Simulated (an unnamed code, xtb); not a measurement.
## Two structures of AgB2GeH

Structure I is a singlet given by its coordinates and structure II is a singlet given by its coordinates. Both are isolated molecules in the gas phase, relaxed with PBE0-D3(BJ)/def2-SVP.

I (Å):

```yaml
atoms:
  - { symbol: Ag, position_ang: [1.4272, 0.9555, 0.4012] }
  - { symbol: B, position_ang: [0.0083, -0.8213, 0.0128] }
  - { symbol: B, position_ang: [-0.5878, 0.3627, 0.8421] }
  - { symbol: Ge, position_ang: [-2.1192, -0.7290, 0.8479] }
  - { symbol: H, position_ang: [0.4716, -1.7262, -0.6239] }
```

Close contacts (Å): Ag1–B2 2.31, Ag1–B3 2.15, B2–B3 1.56, B2–Ge4 2.29, B3–Ge4 1.88, B2–H5 1.20.

II (Å):

```xyz
5

Ag   -0.3046   -1.8375    1.2946
B    -0.2833    1.3369   -0.3377
B    -0.5282    0.0055    0.2947
Ge    1.4295    0.2120    0.6102
H     0.0189    2.3913   -0.8158
```

Close contacts (Å): Ag1–B3 2.11, Ag1–Ge4 2.77, B2–B3 1.49, B2–Ge4 2.26, B3–Ge4 1.99, B2–H5 1.20.

Q: Estimate E(II) − E(I) at the level CCSD(T)/def2-TZVP.

A: Too close to call at this level: CCSD(T)/def2-TZVP gives E(II) − E(I) = +0.012 eV.

Level by level:

```json
{"level": "GFN2-xTB", "geometry": "GFN2-xTB", "E(II) − E(I) (eV)": "−0.351", "departure from the last row (eV)": "−0.363", "job, with rough time for the two": "optimisation"}
{"level": "HF/STO-3G", "geometry": "GFN2-xTB", "E(II) − E(I) (eV)": "−0.533", "departure from the last row (eV)": "−0.544", "job, with rough time for the two": "single point, 19 s"}
{"level": "r2SCAN-D4/def2-SVP", "geometry": "GFN2-xTB", "E(II) − E(I) (eV)": "+0.059", "departure from the last row (eV)": "+0.047", "job, with rough time for the two": "single point, 11 s"}
{"level": "PBE0-D3(BJ)/def2-SVP", "geometry": "PBE0-D3(BJ)/def2-SVP", "E(II) − E(I) (eV)": "+0.039", "departure from the last row (eV)": "+0.027", "job, with rough time for the two": "optimisation, 1.9 min"}
{"level": "HF/def2-TZVP", "geometry": "PBE0-D3(BJ)/def2-SVP", "E(II) − E(I) (eV)": "−0.106", "departure from the last row (eV)": "−0.118", "job, with rough time for the two": "part of the CCSD(T) run"}
{"level": "MP2/def2-TZVP", "geometry": "PBE0-D3(BJ)/def2-SVP", "E(II) − E(I) (eV)": "−0.004", "departure from the last row (eV)": "−0.015", "job, with rough time for the two": "part of the CCSD(T) run"}
{"level": "CCSD(T)/def2-TZVP", "geometry": "PBE0-D3(BJ)/def2-SVP", "E(II) − E(I) (eV)": "+0.012", "departure from the last row (eV)": "", "job, with rough time for the two": "single point, 8.4 min"}
```

The largest departure from CCSD(T)/def2-TZVP is that of HF/STO-3G, 0.544 eV.

With harmonic frequencies from PBE0-D3(BJ)/def2-SVP (ideal gas, rigid rotor, one conformer each, 400 K, 1 atm): the zero-point term adds −0.003 eV; ΔH is +0.015 and ΔG −0.004 eV.

The correlated steps freeze 11 core orbitals; the filled d shell of Ge is correlated; the last core shell of Ag is correlated, in a basis made for valence electrons. Atoms past krypton carry core potentials in the def2 sets, other sets are all-electron and non-relativistic, and no spin–orbit term is included. Run with the unnamed code, xtb 6.7.1; the last row on 2 threads of AMD EPYC (Zen 3) on a shared host.
